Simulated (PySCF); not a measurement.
Mean harmonic wavenumber (cm⁻¹) of eight silicon and germanium compounds: PBE-D3(BJ) beside B3LYP-D3(BJ), computed with PySCF for isolated molecules in the bases named; differences from unrounded values. The eight are the first of their class met in an unordered collection, after screening for sound electronic states; none was chosen by its value. Each level has its own optimised geometry.

```csv
molecule,basis,B3LYP-D3(BJ),PBE-D3(BJ),difference
"SiH₂Cl₂, SMILES Cl[SiH2]Cl",def2-TZVP,999,965,-34
"chlorosilylformaldehyde (CH₃ClOSi), SMILES O=C[SiH2]Cl",def2-SVP,1073,1035,-37
"CH₄ClFOSi, SMILES O([SiH](F)Cl)C",def2-SVP,1171,[?],[?]
"methoxymethyl(silyl)silane (C₂H₁₀OSi₂), SMILES COC[SiH2][SiH3]",def2-SVP,1254,[?],[?]
"C₂H₇NOSi₂, SMILES O[SiH2]C1=NC[SiH2]1",def2-SVP,1146,1110,-36
"CH7ClOSi2, SMILES [SiH3]CO[SiH2]Cl",def2-SVP,1117,1081,-36
"Ge(H)2(F)(Et) (C2H7FGe), SMILES C[CH2][GeH2][F]",def2-SVP,1349,[?],[?]
"Si(Cl)(OH)2(OMe) (CH5ClO3Si), SMILES CO[Si](O)(O)Cl",def2-SVP,1185,1153,-32
```

Task: Complete the blanks. (Estimate from the structure and the level; the computed values follow.)

Result: 
- CH₄ClFOSi, SMILES O([SiH](F)Cl)C, PBE-D3(BJ): 1137
- CH₄ClFOSi, SMILES O([SiH](F)Cl)C, difference: -34
- methoxymethyl(silyl)silane (C₂H₁₀OSi₂), SMILES COC[SiH2][SiH3], PBE-D3(BJ): 1216
- methoxymethyl(silyl)silane (C₂H₁₀OSi₂), SMILES COC[SiH2][SiH3], difference: -38
- Ge(H)2(F)(Et) (C2H7FGe), SMILES C[CH2][GeH2][F], PBE-D3(BJ): 1314
- Ge(H)2(F)(Et) (C2H7FGe), SMILES C[CH2][GeH2][F], difference: -35

PBE-D3(BJ) lies below B3LYP-D3(BJ) in 8 and above it in 0 of the eight; the mean signed difference is -35 and the largest -38 cm⁻¹.
